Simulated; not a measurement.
Reactions of `[CH3][Ga]([SiH3])[Cl]`.

Calculated with an electronic-structure code (gas phase, PBE0-D4/def2-TZVP geometries, no zero-point term in ΔE). CBS: MP2 limit from def2 TZ/QZ plus the TZ coupled-cluster correction, frozen cores. This one scheme is used for every species, atoms too. For atomizations the MP2-based limit and the directly extrapolated one differ by several kJ/mol either way, and by 10 to 25 for some Ge, Se and Sn compounds, so smaller differences from it don't rank the levels. Functionals use def2-TZVPP. B3LYP here is the variant with VWN-RPA as its local correlation; programs differ in this. Open shells (•) are unrestricted, without spin–orbit coupling. Spin–orbit coupling would lower the free atoms: a little for C, Cl, Si; clearly for Ga. For Ga outer-core shells are correlated without core-valence functions, so the limit isn't a true one: a few kJ/mol of doubt a bond, and 10 to 20 or more in all where bonds break to atoms. Scalar relativity is left out up to krypton. Each species was taken in one conformer, which may not be the lowest.

```json
{"reaction": "`[CH3][Ga]([SiH3])[Cl]` → `[CH2]` (triplet) + `[SiH3][GaH][Cl]`", "B3LYP-D4 (kcal/mol)": "111.8", "PBE-D4 (kcal/mol)": "115.1", "CCSD/CBS(def2) (kcal/mol)": "111.6", "B2PLYP (kcal/mol)": "111.6", "CCSD(T)/CBS(def2) (kcal/mol)": "114.5"}
{"reaction": "`[CH3][Ga]([SiH3])[Cl]` + H₂ → `[SiH3][GaH][Cl]` + CH₄", "B3LYP-D4 (kcal/mol)": "-7.4", "PBE-D4 (kcal/mol)": "-6.2", "CCSD/CBS(def2) (kcal/mol)": "-6.8", "B2PLYP (kcal/mol)": "-7.8", "CCSD(T)/CBS(def2) (kcal/mol)": "-5.7"}
{"reaction": "`[CH3][Ga]([SiH3])[Cl]` + H₂ → `[CH3][GaH][Cl]` + SiH₄", "B3LYP-D4 (kcal/mol)": "0.5", "PBE-D4 (kcal/mol)": "3.2", "CCSD/CBS(def2) (kcal/mol)": "-0.7", "B2PLYP (kcal/mol)": "-1.3", "CCSD(T)/CBS(def2) (kcal/mol)": "0.5"}
{"reaction": "`[CH3][Ga]([SiH3])[Cl]` → `[CH3][GaH][Cl]` + `[SiH2]`", "B3LYP-D4 (kcal/mol)": "61.1", "PBE-D4 (kcal/mol)": "64.7", "CCSD/CBS(def2) (kcal/mol)": "60.4", "B2PLYP (kcal/mol)": "60.3", "CCSD(T)/CBS(def2) (kcal/mol)": "61.7"}
{"reaction": "`[CH3][Ga]([SiH3])[Cl]` + H–F → `[F][Ga]([SiH3])[Cl]` + CH₄", "B3LYP-D4 (kcal/mol)": "-26.9", "PBE-D4 (kcal/mol)": "-24.8", "CCSD/CBS(def2) (kcal/mol)": "-23.9", "B2PLYP (kcal/mol)": "-27.6", "CCSD(T)/CBS(def2) (kcal/mol)": "-23.5"}
{"reaction": "`[CH3][Ga]([SiH3])[Cl]` → C• + Cl• + Ga• + 6 H• + Si•", "B3LYP-D4 (kcal/mol)": "738.6", "PBE-D4 (kcal/mol)": "742.9", "CCSD/CBS(def2) (kcal/mol)": "737.6", "B2PLYP (kcal/mol)": "732.3", "CCSD(T)/CBS(def2) (kcal/mol)": "745.9"}
{"reaction": "`[CH3][Ga]([SiH3])[Cl]` + `NCF` → `FCN[SiH3]` + `[CH3][GaH][Cl]`", "B3LYP-D4 (kcal/mol)": "-3.7", "PBE-D4 (kcal/mol)": "-0.2", "CCSD/CBS(def2) (kcal/mol)": "-4.6", "B2PLYP (kcal/mol)": "-4.7", "CCSD(T)/CBS(def2) (kcal/mol)": "-4.2"}
{"reaction": "`[CH3][Ga]([SiH3])[Cl]` + `N=CCl` → `[SiH3]/N=C/Cl` + `[CH3][GaH][Cl]`", "B3LYP-D4 (kcal/mol)": "-6.0", "PBE-D4 (kcal/mol)": "-2.7", "CCSD/CBS(def2) (kcal/mol)": "-5.7", "B2PLYP (kcal/mol)": "-7.0", "CCSD(T)/CBS(def2) (kcal/mol)": "-5.4"}
{"reaction": "`[CH3][Ga]([SiH3])[Cl]` + CH₃OH → `C[O][Ga]([CH3])[Cl]` + SiH₄", "B3LYP-D4 (kcal/mol)": "-9.1", "PBE-D4 (kcal/mol)": "-5.9", "CCSD/CBS(def2) (kcal/mol)": "-9.3", "B2PLYP (kcal/mol)": "-10.7", "CCSD(T)/CBS(def2) (kcal/mol)": "-9.5"}
{"reaction": "`[CH3][Ga]([SiH3])[Cl]` → `[CH3][Ga][Cl]`• + `[SiH3]`•", "B3LYP-D4 (kcal/mol)": "66.0", "PBE-D4 (kcal/mol)": "67.2", "CCSD/CBS(def2) (kcal/mol)": "71.3", "B2PLYP (kcal/mol)": "66.3", "CCSD(T)/CBS(def2) (kcal/mol)": "72.7"}
```

Largest T1 diagnostic: 0.015, for `[SiH3]`•.

Wall times of runs on species here (2 to 11 atoms): PBE-D4/def2-TZVPP single point (18 runs), 0.1 to 3.1 s each on 2 to 4 threads; PBE0-D4/def2-TZVPP single point (18 runs), 0.05 to 3.9 s each on 2 to 4 threads; B3LYP-D4/def2-TZVPP single point (18 runs), 0.1 to 5.5 s each on 2 to 4 threads; CCSD(T)/def2-TZVPP single point (18 runs), 0.1 s to 1.8 min each on 2 to 4 threads, plus one NVIDIA H100 GPU for one of the runs; PBE0-D4/def2-TZVP relaxation (18 runs), 0.15 to 80 s each on 2 to 4 threads; PBE0-D4/def2-TZVP vibrational analysis (18 runs), 0.15 s to 2.4 min each on 2 to 4 threads. They ran on various AMD EPYC, Arm Neoverse and Intel Xeon processors (where recorded). Some hosts and some GPUs were shared, and the program was a development build.
